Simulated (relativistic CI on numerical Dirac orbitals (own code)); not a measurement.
# Am LXXXVII: computed level list

Calculated at this level of theory: Dirac-Coulomb-Breit CI, separate exchange-only KLI orbitals for each configuration, model QED, unscaled Slater integrals (own radial code, finite nucleus).

Configurations in the expansion (outside the closed core 1s2): 2s2 2p5, 2s 2p6, 2s2 2p4 3s, 2s2 2p4 3p, 2p6 3s, 2s2 2p4 3d, 2p6 3p, 2p6 3d, 2s 2p5 3s, 2s 2p5 3p, 2s 2p5 3d, 2s2 2p4 4s, 2s2 2p4 4p, 2s2 2p4 4d, 2s2 2p4 4f, 2s2 2p3 3s2, 2s2 2p3 3s 3p, 2s2 2p4 5s, 2s2 2p3 3s 3d, 2s2 2p4 5p, 2s2 2p3 3p2, 2s2 2p4 5d, 2s2 2p4 5f, 2s2 2p4 5g, 2s2 2p3 3p 3d, 2s 2p5 4s, 2s 2p5 4p, 2s 2p4 3s2, 2s2 2p3 3d2, 2s 2p5 4d, 2s 2p5 4f, 2s 2p4 3s 3p, 2s 2p4 3s 3d, 2s 2p4 3p2, 2s 2p4 3p 3d, 2s 2p5 5s. Levels of other configurations are missing.

The lowest level is 2s2 2p5 2P°_3/2, with 100 % of that term; Hund's rules for 2s2 2p5 give 2P° with J = 3/2, in agreement.

| No. | Configuration | Term | J | E (Ry) | % | Next component (%) | Landé g |
| --- | --- | --- | --- | --- | --- | --- | --- |
| 1 | 2s2 2p5 | 2P° | 3/2 | 0.00 | 100 |  | 1.274 |
| 2 | 2s2 2p5 | 2P° | 1/2 | 337.75 | 100 |  | 0.576 |
| 3 | 2s 2p6 | 2S | 1/2 | 391.04 | 100 |  | 1.913 |
| 4 | 2s2 2p4 3s | 4P | 5/2 | 1018.86 | 67 | 33 2D | 1.414 |
| 5 | 2s2 2p4 3s | 2P | 3/2 | 1020.04 | 56 | 33 2D | 1.138 |
| 6 | 2s2 2p4 3s | 2S | 1/2 | 1025.96 | 66 | 23 4P | 1.967 |
| 7 | 2s2 2p4 3p | 2D° | 5/2 | 1034.19 | 37 | 26 4D° | 1.148 |
| 8 | 2s2 2p4 3p | 4P° | 3/2 | 1034.20 | 30 | 26 2P° | 1.407 |
| 9 | 2s2 2p4 3p | 2P° | 1/2 | 1040.81 | 74 | 19 4D° | 0.629 |
| 10 | 2s2 2p4 3p | 4D° | 7/2 | 1130.46 | 67 | 33 2F° | 1.290 |
| 11 | 2s2 2p4 3p | 2D° | 5/2 | 1130.52 | 51 | 39 4P° | 1.288 |
| 12 | 2s2 2p4 3p | 2P° | 1/2 | 1130.62 | 51 | 37 2S° | 1.240 |
| 13 | 2s2 2p4 3p | 2P° | 3/2 | 1135.77 | 49 | 28 2D° | 1.285 |
| 14 | 2s2 2p4 3p | 2P° | 3/2 | 1138.61 | 71 | 12 4D° | 1.304 |
| 15 | 2s2 2p4 3d | 2F | 7/2 | 1145.22 | 39 | 29 2G | 1.062 |
| 16 | 2s2 2p4 3d | 4D | 3/2 | 1145.34 | 31 | 31 2D | 1.159 |
| 17 | 2s2 2p4 3d | 4D | 5/2 | 1145.40 | 31 | 29 2F | 1.105 |
| 18 | 2s2 2p4 3d | 4P | 1/2 | 1145.84 | 53 | 24 2P | 1.721 |
| 19 | 2s2 2p4 3d | 2D | 3/2 | 1152.11 | 70 | 17 4F | 0.789 |
| 20 | 2s2 2p4 3d | 4F | 9/2 | 1165.82 | 67 | 33 2G | 1.221 |
| 21 | 2s2 2p4 3d | 2F | 7/2 | 1165.85 | 50 | 40 4D | 1.216 |
| 22 | 2s2 2p4 3d | 2P | 1/2 | 1167.34 | 64 | 21 2S | 1.101 |
| 23 | 2s2 2p4 3d | 2D | 5/2 | 1169.69 | 53 | 20 4P | 1.196 |
| 24 | 2s2 2p4 3d | 2P | 3/2 | 1169.76 | 47 | 32 2D | 1.190 |
| 25 | 2s2 2p4 3d | 2D | 5/2 | 1173.88 | 70 | 10 4D | 1.176 |
| 26 | 2s2 2p4 3s | 4P | 3/2 | 1358.65 | 88 | 10 2P | 1.630 |
| 27 | 2s2 2p4 3s | 2P | 1/2 | 1359.66 | 67 | 33 4P | 1.276 |
| 28 | 2s2 2p4 3s | 2D | 5/2 | 1359.94 | 67 | 33 4P | 1.270 |
| 29 | 2s2 2p4 3s | 2D | 3/2 | 1360.72 | 65 | 34 2P | 0.913 |
| 30 | 2s2 2p4 3p | 4P° | 1/2 | 1373.18 | 51 | 27 4D° | 1.729 |

Energies count from the lowest computed level; ° marks odd parity.

The mean weight of the leading LS term, summed over parents, in these 30 levels is 61 %, and that of the leading jj configuration (from the same eigenvectors) 100 %, so the LS labels are nominal.

At this charge energies of transitions that change n are usually good to better than 1 %, and those within a shell (Δn = 0) to a few per cent.

LS names give the leading component of a level, which can be under half, so a name can repeat, a term be missing and a line seem to break the LS rules.

Timing: the calculation behind this took 2.7 s on one thread (processor not recorded).
